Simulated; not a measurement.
Computed with an electronic-structure code on PBE0-D4/def2-TZVP structures; ΔE is electronic, products minus reactants. CCSD(T)/CBS is the MP2 limit (def2-TZVPP, def2-QZVPP) plus CCSD(T) − MP2 in def2-TZVPP, frozen cores. This one scheme is used for every species. Functionals use def2-TZVPP. For Li outer-core shells are correlated without core-valence functions, which leaves a few kJ/mol of doubt a bond. Each species was taken in one conformer, which may not be the lowest.

Consider the ligand exchange at the Si–O bond: `[Li][O][Si](C)(C)C` + NH₃ → `C[Si](C)(C)N` + `[Li][OH]`.

`[Li][O][Si](C)(C)C`:

```xyz
15

Li    1.235   -2.637   -1.997
O     0.670   -1.431   -1.083
Si    0.109   -0.232   -0.176
C     1.472    0.524    0.882
C    -1.246   -0.830    0.988
C    -0.619    1.146   -1.233
H     1.910   -0.226    1.547
H     1.095    1.342    1.503
H     2.275    0.923    0.255
H    -1.634   -0.017    1.610
H    -2.086   -1.249    0.425
H    -0.871   -1.611    1.655
H    -1.444    0.772   -1.847
H    -1.004    1.966   -0.621
H     0.137    1.559   -1.908
```

NH₃:

Cartesian coordinates in Å:
```
N 0.221 0.099 -0.145
H 0.501 -0.580 0.553
H -0.270 0.839 0.341
H -0.452 -0.357 -0.749
```

`C[Si](C)(C)N`:

```xyz
16

C     1.306   -0.564   -1.118
Si   -0.020    0.150    0.004
C     0.376   -0.315    1.771
C    -1.681   -0.525   -0.528
N    -0.134    1.875   -0.050
H     1.342   -1.655   -1.051
H     1.121   -0.301   -2.163
H     2.296   -0.182   -0.851
H     0.456   -1.400    1.883
H    -0.400    0.042    2.452
H     1.329    0.117    2.090
H    -2.476   -0.173    0.134
H    -1.683   -1.619   -0.513
H    -1.928   -0.212   -1.546
H     0.595    2.437    0.359
H    -0.499    2.326   -0.874
```

`[Li][OH]`:

```xyz
3

Li    0.099    1.271   -0.482
O    -0.015   -0.193    0.073
H    -0.084   -1.078    0.409
```

CCSD(T)/CBS gives +20.6 kcal/mol.

(1) Another level gave +20.6 kcal/mol. Which?
A. CCSD(T)/def2-TZVPP
B. B2PLYP/def2-TZVPP
C. HF/def2-TZVPP
D. LC-ωPBE/def2-TZVPP

Largest T1 diagnostic among the species: 0.013.

Results:

(1) B. B2PLYP 20.6, LC-ωPBE 18.9, HF/def2-TZVPP 22.6, CCSD(T)/def2-TZVPP 21.6 kcal/mol.

From BLYP to BHLYP (50 % exact exchange), in def2-TZVPP and without D4, ΔE moves by +1.4 kcal/mol. In def2-TZVPP, CCSD(T) changes the Hartree–Fock value by −1.0 kcal/mol (the triples alone add +0.1 kcal/mol) and MP2 changes it by −1.8 kcal/mol. Leaving LDA and LC-ωPBE aside and taking each functional with its dispersion term where it has one, the values, not all of them listed here, spread over 2.8 kcal/mol, from PBE-D4 to B97M-V.

CCSD(T)/CBS has its own doubt, a few kJ/mol and more with outer-core shells, so smaller differences from it don't rank the levels.

Wall times of runs on species here (3 to 16 atoms): LC-wPBE/def2-TZVPP single point (4 runs), 0.71 to 6.5 s each on 2 to 8 threads, plus one NVIDIA H100 GPU for one of the runs; B97M-V/def2-TZVPP single point (4 runs), 1.2 to 10 s each on 2 to 8 threads, plus one NVIDIA H100 GPU for one of the runs; CCSD(T)/def2-TZVPP single point (4 runs), 0.75 s to 3.9 min each on 2 to 8 threads, plus one NVIDIA H100 GPU for one of the runs; PBE0-D4/def2-TZVP vibrational analysis (4 runs), 5.5 s to 3.7 min each on 2 to 8 threads, plus one NVIDIA H100 GPU for one of the runs. They ran on AMD EPYC 7R13 or Arm Neoverse V2. The hosts and some GPUs were shared with other jobs. The program was a development build.
